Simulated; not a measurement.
Rf+, 103 electrons, occupied as [Rn] 5f14 6d2.5 7s0.5 (fractional occupations, a model configuration). Method: Dirac Kohn-Sham, PBE, spin-unpolarised, spherical densities, point nucleus; open shells are shared between the two j in proportion to 2j + 1; computed with a radial shooting solver on a logarithmic mesh with Libxc functionals.

Radial electron density D(r) = 4 pi r^2 rho(r):

```
   r/bohr * D(r) (the largest magnitude, 207, reaches the edge; | marks zero)
0.0007768 |         *
 0.001061 |             *
 0.001462 |                  *
 0.001997 |                        *
  0.00275 |                                *
 0.003756 |                                       *
 0.005132 |                                            *
 0.007067 |                                              *
 0.009655 |                                           *
   0.0133 |                                       *
  0.01816 |                                        *
  0.02482 |                                                *
  0.03417 |                                                      *
  0.04669 |                                                 *
   0.0643 |                                            *
  0.08784 |                                                    *
     0.12 |                                                 *
   0.1653 |                                    *
   0.2258 |                                        *
   0.3109 |                               *
   0.4247 |                *
   0.5803 |               *
   0.7991 |          *
    1.092 |     *
    1.503 |  *
    2.054 |*
    2.806 *
    3.864 *
    5.279 *
     7.27 *
    9.932 *
```

D(r) has 5 maxima, at r = 0.00674, 0.0347, 0.0990, 0.239, 0.544 bohr, and minima at 0.0150, 0.0613, 0.173, 0.487 bohr, inside which lie 2.15, 10.70, 30.41, 63.85 electrons.

Run time: the calculation behind this took 0.32 s (wall time) on one thread (processor not recorded).
